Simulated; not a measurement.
Question: Method: non-relativistic Kohn-Sham, LDA (Slater exchange, Perdew-Wang correlation), spin-polarised, spherical densities, point nucleus; computed with a radial shooting solver on a logarithmic mesh with Libxc functionals. Response by self-consistent Sternheimer equations with the Hartree and adiabatic LDA kernel. Estimate the static dipole polarisabilities of Se4+ ([Ar] 3d10 4s2) and Kr6+ ([Ar] 3d10 4s2) and the C6 coefficients of the three pairs.

Answer: alpha = 4.938 and 2.845 bohr^3; C6 = 12.88 (Se4+-Se4+), 8.345 (Se4+-Kr6+), 5.468 (Kr6+-Kr6+) hartree bohr^6.

Time and hardware: of two timed runs behind this, the shorter needed 0.51 s of wall time and the longer 0.53 s, on one thread (processor not recorded).
